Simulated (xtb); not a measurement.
C6H6O2S (SMILES c1scc2c1OCCO2), singlet, geometry from GFN2-xTB; GFN2-xTB with ALPB(water) (xtb).

This input is right and runs as meant.

The xtb input:
```
$ xtb mol.xyz --gfn 2 --chrg 0 --uhf 0 --alpb water --json

# file mol.xyz
15

C      1.24515845    -1.21035131    -0.24687792
S      2.43614562    -0.02416596     0.11673198
C      1.23956265     1.18570350     0.36593747
C     -0.01279689     0.69317131     0.17319855
C     -0.00989653    -0.69294620    -0.17428595
O     -1.15914241    -1.39795596    -0.39682423
C     -2.29738850    -0.71485274     0.09234226
C     -2.26343624     0.76009498    -0.31088179
O     -1.16387440     1.42099971     0.28551301
H      1.52947257    -2.21123613    -0.49466335
H      1.51863873     2.18099963     0.64071869
H     -3.16362538    -1.21775080    -0.33917038
H     -2.33471696    -0.78948214     1.18813955
H     -2.19434622     0.83440931    -1.40515717
H     -3.15683587     1.28044820     0.03631494
```

It converges to -27.27267 Eh.

Edit:
```diff
-$ xtb mol.xyz --gfn 2 --chrg 0 --uhf 0 --alpb water --json
+$ xtb mol.xyz --gfn 2 --chrg 0 --uhf 0 --alpb water --optimise --json
```

Question: What happens when this is run?

Answer: An option is misspelt. The program ignores the option; the run is otherwise unchanged.

Edit:
```diff
-$ xtb mol.xyz --gfn 2 --chrg 0 --uhf 0 --alpb water --json
+$ xtb mol.xyz --gfn 2 --chrg 1 --uhf 0 --alpb water --json
```

Question: What does the program do after this edit?

Answer: The charge was typed as 1. The run ends without an error, but with the wrong result: -26.86554 Eh against -27.27267 Eh for the correct input (255.5 kcal/mol). Signs: gradient norm 0.082 Eh/bohr in place of 0.010 Eh/bohr.

Edit:
```diff
 15
-
```

Question: Predict the outcome of the edited job.

Answer: The XYZ file lacks its comment line. The program stops before any SCF cycle: `-1- Error: Atom number missmatch in xyz file`.

Edit:
```diff
-$ xtb mol.xyz --gfn 2 --chrg 0 --uhf 0 --alpb water --json
+$ xtb mol.xyz --gfn 2 --alpb water --json
+# file .CHRG
+1
+
```

Question: What does the program do after this edit?

Answer: A .CHRG file left from another job sets the charge, as no --chrg was typed. The run ends without an error, but with the wrong result: -26.86554 Eh against -27.27267 Eh for the correct input (255.5 kcal/mol). Signs: gradient norm 0.082 Eh/bohr in place of 0.010 Eh/bohr.
